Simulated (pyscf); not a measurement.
H₂B–CH₂–CH₃ → H₃C–BH–CH₃ (concerted two-bond exchange; singlet surface; C–C, B–H broken, B–C, C–H formed). Single points on ωB97X-D3(BJ)/def2-SVP structures (PySCF, gas phase). Correlated levels are frozen-core, on RHF or UHF. ΔMP2 is the change of the MP2 total energy from the triple- to the quadruple-zeta basis. Energies in eV from the reactant's lowest minimum found.

```json
[
 {"level": "PBE/def2-TZVP", "barrier": "1.88", "reaction energy": "-0.68"},
 {"level": "r²SCAN/def2-TZVP", "barrier": "2.04", "reaction energy": "-0.69"},
 {"level": "M06-2X/def2-TZVP", "barrier": "2.31", "reaction energy": "-0.62"},
 {"level": "ωB97M-D3(BJ)/def2-TZVP", "barrier": "2.23", "reaction energy": "-0.65"},
 {"level": "MP2/def2-QZVPP", "barrier": "…", "reaction energy": "-0.64"},
 {"level": "CCSD/def2-TZVPP", "barrier": "2.38", "reaction energy": "-0.62"},
 {"level": "CCSD(T)/def2-TZVPP + ΔMP2(QZVPP)", "barrier": "…", "reaction energy": "…"}
]
```

**Question.** Complete the blanks.

**Answer.** 
- MP2/def2-QZVPP, barrier: 2.44
- CCSD(T)/def2-TZVPP + ΔMP2(QZVPP), barrier: 2.25
- CCSD(T)/def2-TZVPP + ΔMP2(QZVPP), reaction energy: -0.63

On the reactant side the descent ends in a point that may be a rotor saddle (no frequency run), 0.12 eV over the lowest minimum found and 2.21 eV under the saddle at ωB97X-D3(BJ)/def2-TZVP. The same reactant has a lower saddle that leads back to H₂B–CH₂–CH₃ itself, with boron moved to the other carbon (barrier +0.99 eV at ωB97M-D3(BJ)/def2-TZVP, against +2.23 eV here). This is the saddle that the search found; another between the same sides may lie lower. The CCSD(T) − MP2 part came from the unnamed code, without density fitting, on the same reference.
